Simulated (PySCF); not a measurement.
Consider `COP(=O)(OC)OC` (C3H9O4P). Non-hydrogen atoms are numbered in `[CH3:1][O:2][P:3](=[O:4])([O:5][CH3:6])[O:7][CH3:8]`.

Energies: ωB97X-D3(BJ)/def2-TZVP (PySCF, density fitting, integration grid level 2) on PBE0-D3(BJ)/def2-SVP structures. Thermal corrections: GFN2-xTB frequencies, unscaled, ideal gas at 298.15 K and 1 bar, quasi-RRHO entropy. These were taken at the GFN2-xTB minima.

Task: Rank these of its sites by proton affinity, highest first.
A. O2 (ether oxygen)
B. O4 (oxygen on the pnictogen)

Result: B (909 kJ/mol), A (782 kJ/mol).

Task: For O4 (oxygen on the pnictogen), what are ΔE (electronic) and ΔG(298 K) of removing the proton again?

Result: ΔE = 930 and ΔG = 882 kJ/mol, beside ΔH = 909 kJ/mol. The protonated species is `COP(=[OH+])(OC)OC`.

Task: Of those listed, which site of protonation is favoured in toluene (IEF-PCM), and by how much?

Result: O4 (oxygen on the pnictogen), by 114 kJ/mol over O2 (ether oxygen); the gas phase favours the same one.

The PySCF run behind this (17 atoms in its input) took 8.1 min on one thread of Arm Neoverse V1, with a peak memory of 1.7 GiB. The host was shared with other jobs.
